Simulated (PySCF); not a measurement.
Compound: (H2Al-mu-NCS)2, C2H4Al2N2S2.
Bonds: Al1–N4, Al1–N10, N4–C5, N4–Al7, C5–S6, Al7–N10, N10–C11, C11–S12. Hydrogens: H2, H3 on Al1; H8, H9 on Al7.

Method: PBE0-D3(BJ)/def2-SVP geometry optimisation, gas phase in PySCF; density fitting, grid level 1; the optimiser is geomeTRIC in internal coordinates, started from a GFN2-xTB structure with every atom displaced at random (about 0.03 Å).

Step 3: E = -39952.2475 eV
```
atom  x, y, z in Å  |  force x, y, z in eV/Å
Al1     1.3732    0.3048   -0.4989    0.064   0.113   0.024
H2      1.4556    0.8756   -1.9729    0.023  -0.029  -0.017
H3      2.6018    0.1263    0.4913   -0.060  -0.034  -0.049
N4      0.1712   -1.2527   -0.4453   -0.086  -0.011   0.018
C5      0.1969   -2.3945   -0.8717    0.030  -0.129  -0.062
S6      0.2134   -3.8573   -1.4137    0.014   0.108   0.041
Al7    -1.2963   -0.3306    0.5392   -0.031  -0.083   0.067
H8     -1.3469   -0.8968    2.0181    0.004   0.025  -0.006
H9     -2.5597   -0.1459   -0.3965    0.026   0.022  -0.025
N10    -0.1057    1.2369    0.4505    0.023   0.005   0.002
C11    -0.2208    2.3891    0.8322   -0.017   0.039   0.016
S12    -0.3671    3.8625    1.3187    0.009  -0.026  -0.009
```

Step 4: E = -39952.2504 eV
```
atom  x, y, z in Å  |  force x, y, z in eV/Å
Al1     1.3692    0.3115   -0.5011    0.019   0.013   0.000
H2      1.4601    0.8699   -1.9795    0.009  -0.015  -0.009
H3      2.5967    0.1163    0.4834   -0.034  -0.020  -0.023
N4      0.1624   -1.2526   -0.4436   -0.054   0.032   0.023
C5      0.2001   -2.3936   -0.8711    0.017  -0.104  -0.051
S6      0.2313   -3.8555   -1.4148    0.016   0.087   0.033
Al7    -1.3033   -0.3316    0.5448    0.032  -0.067   0.014
H8     -1.3529   -0.8931    2.0242   -0.004   0.021   0.007
H9     -2.5592   -0.1420   -0.3991    0.010   0.023  -0.013
N10    -0.1064    1.2367    0.4516    0.002   0.045   0.018
C11    -0.2192    2.3894    0.8343   -0.019  -0.016   0.000
S12    -0.3634    3.8619    1.3218    0.006   0.002   0.001
```

Task: Estimate the geometry and energy of step 5. (The exact step hangs on the optimiser's Hessian estimate; all steps are aligned on step 4, rigid shifts and turns removed.)

Result: E = -39952.2524 eV, largest force 0.077 eV/Å
```
atom  x, y, z in Å  |  force x, y, z in eV/Å
Al1     1.3623    0.3142   -0.5053   -0.031  -0.047  -0.024
H2      1.4607    0.8583   -1.9887   -0.004   0.003   0.000
H3      2.5868    0.0980    0.4725    0.006  -0.005   0.012
N4      0.1507   -1.2527   -0.4422   -0.047   0.038   0.023
C5      0.2051   -2.3927   -0.8710    0.025  -0.018  -0.013
S6      0.2646   -3.8516   -1.4164    0.008   0.015   0.005
Al7    -1.3100   -0.3322    0.5504    0.066  -0.031  -0.027
H8     -1.3614   -0.8834    2.0326   -0.008   0.010   0.012
H9     -2.5580   -0.1308   -0.4013   -0.004   0.014   0.000
N10    -0.1082    1.2378    0.4536   -0.001   0.047   0.013
C11    -0.2188    2.3903    0.8382   -0.010  -0.043  -0.007
S12    -0.3583    3.8621    1.3285    0.000   0.018   0.006
```

The energy changes by -0.0021 eV. The first-order estimate −F·Δx gives -0.0032 eV and the mean of the old and new forces, exact on a quadratic surface, -0.0021 eV. The step makes an angle of 72° with the force vector and moves no atom by more than 0.034 Å.

The cost below is that of the whole optimisation. The run took 92 s on one thread, Arm Neoverse V2 (aarch64), no GPU, on a shared host, and the process peaked at 0.56 GiB of memory.
